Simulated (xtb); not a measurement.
H$_{3}$O$_{4}$P, charge -1, doublet, geometry from GFN2-xTB (a state made from the parent by changing its charge; the spin is typed, not shown lowest). Base run: xtb with GFN1-xTB.

Geometry (Å):
```xyz
8

O      0.6574     0.7899     1.5717
P      0.0554    -0.1397     0.1600
O      1.3024    -0.3355    -0.6376
O     -1.1899    -1.2838    -0.8089
O     -0.8118     1.1605    -0.3609
H      1.5993     0.7337     1.4328
H     -0.6462    -2.0430    -1.0012
H     -1.4482     0.7550    -0.9462
```
Charge -1, spin multiplicity 2.
All else is at xtb's defaults.
Base energy -23.40577 Eh.

Variants of this job, named by their change:

```json
[
 {"change": "base", "ΔE vs base (eV)": "0.00", "SCF cycles": "11"},
 {"change": "charge = 0; multiplicity = 3", "ΔE vs base (eV)": "11.15", "SCF cycles": "17"},
 {"change": "charge = -2; multiplicity = 1", "ΔE vs base (eV)": "-0.04", "SCF cycles": "10"},
 {"change": "charge = -1; multiplicity = 4", "ΔE vs base (eV)": "10.49", "SCF cycles": "25"},
 {"change": "charge = 1; multiplicity = 2", "ΔE vs base (eV)": "26.43", "SCF cycles": "18"},
 {"change": "charge = 0; multiplicity = 1", "ΔE vs base (eV)": "7.84", "SCF cycles": "13"},
 {"change": "charge = -1; multiplicity = 6", "ΔE vs base (eV)": "22.29", "SCF cycles": "21"}
]
```

All states are at the same geometry, so the differences are vertical. In GFN-xTB differences between charges lack an empirical shift and aren't ionisation energies, and spin states lack spin polarisation.
